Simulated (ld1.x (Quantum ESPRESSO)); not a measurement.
# BLYP ultrasoft dataset for K (Z = 19), scalar-relativistic all-electron reference.

Input for ld1.x (Quantum ESPRESSO) 7.5:

```
&input
   title='K', zed=19., rel=1, dft='BLYP', iswitch=3,
   config='[Ar] 3d0 4s0.5 4p0',
   nld=3, rlderiv=5.10, eminld=-5.0, emaxld=5.0, deld=0.02
 /
 &inputp
   pseudotype=3, tm=.true., lloc=-2, rcloc=1.90,
   nlcc=.false.,
   file_pseudopw='K.UPF', file_wfcaegen='ae.wfc', file_wfcncgen='nc.wfc', file_beta='beta', file_chi='chi', file_wfcusgen='us.wfc'
 /
6
3S  1  0   2.00   0.00  1.70  1.85  0.0
4S  2  0   0.50   0.00  1.70  1.85  0.0
3P  2  1   6.00   0.00  1.95  2.60  0.0
4P  3  1   0.00   0.00  1.95  2.60  0.0
3D  3  2   0.00   0.00  3.90  4.70  0.0
3D  3  2   0.00   1.95  3.90  4.70  0.0
 &test
   configts(1)='3s2 3p6 3d0 4s0.5 4p0'
 /
```

Command:

```bash
ld1.x < K.in > K.out
```

The program printed (shortened: banner, matrices, multipoles, cross overlaps and the repeated all-electron block are left out):

```
Program LD1 v.7.5
     --------------------------- All-electron run ----------------------------

     K
     scalar relativistic calculation

     atomic number is 19.00
     dft =BLYP   lsd =0 sic =0 latt =0  beta=0.20 tr2=1.0E-14
     Exchange-correlation= BLYP
                           (   1   3   1   3   0   0   0)
     mesh =1165 r(mesh) = 100.03909 a.u. xmin = -7.00 dx = 0.01250
     1 Ry =  13.60569312 eV, c = 137.03599908

     n l     nl                  e(Ry)          e(Ha)          e(eV)
     1 0     1S 1( 2.00)      -259.2151      -129.6075     -3526.8011
     2 0     2S 1( 2.00)       -26.1767       -13.0883      -356.1517
     2 1     2P 1( 6.00)       -20.8054       -10.4027      -283.0719
     3 0     3S 1( 2.00)        -2.7881        -1.3940       -37.9335
     3 1     3P 1( 6.00)        -1.5755        -0.7877       -21.4351
     3 2     3D 1( 0.00)        -0.1118        -0.0559        -1.5207
     4 0     4S 1( 0.50)        -0.3187        -0.1594        -4.3366
     4 1     4P 1( 0.00)        -0.1748        -0.0874        -2.3778

     final scf error:  1.7E-15 reached in  27 iterations

     Etot =   -1204.502310 Ry,    -602.251155 Ha,  -16388.088795 eV

     Ekin =    1211.808558 Ry,     605.904279 Ha,   16487.495367 eV
     Encl =   -2862.355003 Ry,   -1431.177501 Ha,  -38944.323778 eV
     Eh   =     513.102893 Ry,     256.551447 Ha,    6981.120508 eV
     Exc  =     -67.058759 Ry,     -33.529379 Ha,    -912.380891 eV

     normalization and overlap integrals

     s(1S/1S) =  1.000000  <r> =   0.0810  <r2> =    0.0088  r(max) =   0.0533
     s(2S/2S) =  1.000000  <r> =   0.3879  <r2> =    0.1784  r(max) =   0.3184
     s(2P/2P) =  1.000000  <r> =   0.3506  <r2> =    0.1525  r(max) =   0.2640
     s(3S/3S) =  1.000000  <r> =   1.2676  <r2> =    1.8632  r(max) =   1.0704
     s(3P/3P) =  1.000000  <r> =   1.4346  <r2> =    2.4513  r(max) =   1.1538
     s(3D/3D) =  1.000000  <r> =   4.9872  <r2> =   33.7027  r(max) =   3.1364
     s(4S/4S) =  1.000000  <r> =   4.4809  <r2> =   23.0494  r(max) =   3.7362
     s(4P/4P) =  1.000000  <r> =   6.0397  <r2> =   42.0735  r(max) =   5.0433

     ------------------------ End of All-electron run ------------------------

     --------------------- Generating US pseudopotential ---------------------

      Generating local potential from pseudized AE potential:
      Matching radius rcloc =   1.9000
      Enforcing V''(0)=0 (lloc=-2)

      Local pseudo, rcloc= 1.879 Estimated cut-off energy=     9.01 Ry

      Wfc   3S  rcut= 1.700  Using Troullier-Martins method
      Wfc-us  3S rcutus= 1.832  Estimated cut-off energy=    15.50 Ry

      Wfc   4S  rcut= 1.700  Using Troullier-Martins method
      Wfc-us  4S rcutus= 1.832  Estimated cut-off energy=    29.88 Ry

      Wfc   3P  rcut= 1.926  Using Troullier-Martins method
      Wfc-us  3P rcutus= 2.600  Estimated cut-off energy=    12.54 Ry

      Wfc   4P  rcut= 1.926  Using Troullier-Martins method
      Wfc-us  4P rcutus= 2.600  Estimated cut-off energy=    23.88 Ry

      Wfc   3D  rcut= 3.879  Using Troullier-Martins method
      Wfc-us  3D rcutus= 4.738  Estimated cut-off energy=     5.00 Ry

      Wfc   3D  rcut= 3.879  Using Troullier-Martins method
      Wfc-us  3D rcutus= 4.738  Estimated cut-off energy=     9.50 Ry

     ------------------- End of pseudopotential generation -------------------

     Computing logarithmic derivative in   5.07502
     Message from routine run_pseudo:
     Warning: convergence not achieved
     Computing logarithmic derivative in   5.07502
     Computing the partial wave expansion
     R is outside the sphere for l=    0 j= 0.00
     R is outside the sphere for l=    0 j= 0.00
     R is outside the sphere for l=    1 j= 0.00
     R is outside the sphere for l=    1 j= 0.00
     R is outside the sphere for l=    2 j= 0.00
     R is outside the sphere for l=    2 j= 0.00

     ---------------------- Testing the pseudopotential ----------------------

     K
     scalar relativistic calculation

     atomic number is 19.00   valence charge is  9.00
     dft =BLYP   lsd =0 sic =0 latt =0  beta=0.20 tr2=1.0E-14
     mesh =1165 r(mesh) = 100.03909 xmin = -7.00 dx = 0.01250

     n l     nl             e AE (Ry)        e PS (Ry)    De AE-PS (Ry)
     1 0     3S   1( 2.00)       -2.78806       -2.82949        0.04143  !
     2 1     3P   1( 6.00)       -1.57545       -1.61345        0.03800  !
     3 2     3D   1( 0.00)       -0.11177       -0.12900        0.01723  !
     2 0     4S   1( 0.50)       -0.31874       -0.27579       -0.04295  !
     3 1     4P   1( 0.00)       -0.17477       -0.16566       -0.00910  !

     eps = 4.7E-13  iter =201

     Etot =   -1204.502310 Ry,    -602.251155 Ha,  -16388.088795 eV
     Etotps =   -56.456909 Ry,     -28.228454 Ha,    -768.135378 eV

     Ekin =      11.928497 Ry,       5.964249 Ha,     162.295472 eV
     Encl =    -102.484929 Ry,     -51.242464 Ha,   -1394.378488 eV
     Ehrt =      43.419361 Ry,      21.709681 Ha,     590.750502 eV
     Ecxc =      -8.272256 Ry,      -4.136128 Ha,    -112.549776 eV
     Epseu=      -1.047583 Ry,      -0.523791 Ha,     -14.253087 eV

     ---------------------- End of pseudopotential test ----------------------
```

Generation and configuration tests took about 2.2 s on one core of a shared server CPU.
